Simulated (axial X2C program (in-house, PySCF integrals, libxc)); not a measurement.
**Levels of FlC⁺ by electron attachment to FlC²⁺ (EOM-EA-CCSD)**

Computed with an in-house all-electron X2C program for linear molecules (integrals from PySCF): two-component X2C with atomic mean-field Coulomb and Gaunt terms, Gaussian nuclei, basis Fl dyall-acv3z, C dyall-av3z with contracted cores.

R = 2.281 Å (near the PBE0 minimum at charge 1 of the determinant lowest at the starting distance; the state shown can have its own minimum elsewhere).

Hartree–Fock spinors of FlC²⁺ (one of each Kramers pair; a window near the gap, which can cut inner shells):

| ω | occupied | ε (eV) | character |
| --- | --- | --- | --- |
| 1/2 | yes | -31.21 | 42% Fl s, 30% C s, 12% C p |
| 1/2 | yes | -24.54 | 63% C p, 25% Fl p, 5% Fl s |
| 1/2 | no | -13.53 | 50% Fl p, 33% C p, 6% C d |
| 3/2 | no | -12.95 | 78% C p, 14% Fl p, 4% Fl d |
| 1/2 | no | -12.80 | 61% C p, 29% Fl p, 3% C d |
| 3/2 | no | -9.18 | 65% Fl p, 16% C p, 10% C d |
| 1/2 | no | -7.46 | 55% Fl p, 14% C s, 11% C p |
| 1/2 | no | -6.90 | 58% Fl s, 16% C s, 9% C p |

Levels of FlC⁺ obtained by attaching an electron to FlC²⁺:

```tsv
Ω	binding energy (eV)	above lowest (cm⁻¹)	attached spinor	one-particle weight
3/2	15.395	0	87% C pπ, 6% Fl pπ	0.85
1/2	15.240	1254	57% C pπ, 25% C pσ, 8% Fl pσ	0.85
1/2	13.748	13283	60% Fl pπ, 17% C pσ, 6% C dπ	0.93
3/2	10.402	40271	76% Fl pπ, 12% C dπ, 8% C pπ	0.79
```

This point took 49 s on 1 thread of Arm Neoverse N1 (shared host).

Reference electrons by ω block (each with its −ω partner): 1/2: 32, 3/2: 17, 5/2: 8, 7/2: 2. 16 electrons of FlC²⁺ correlated (inner shells frozen), 92 natural virtual spinors (a truncated set); levels can be off by some tenths of an eV. Roots sought by Ω: (1/2: 5, 3/2: 4, 5/2: 2, 7/2: 1); the list ends where they run out and leaves out roots under 60 % one-particle weight. The solver can skip a root, and states that need a further excitation, which the method places far too high, are missing though they may lie low or lowest. T1 of the reference 0.029 (Lee–Taylor). The reference was not checked to be the lowest state of its species. Number of frozen shells: Fl 6 s, 5 p, 3 d, 2 f; C 1 s. Large amplitudes in the reference (orbital relaxation or multireference character) lower the reliability.
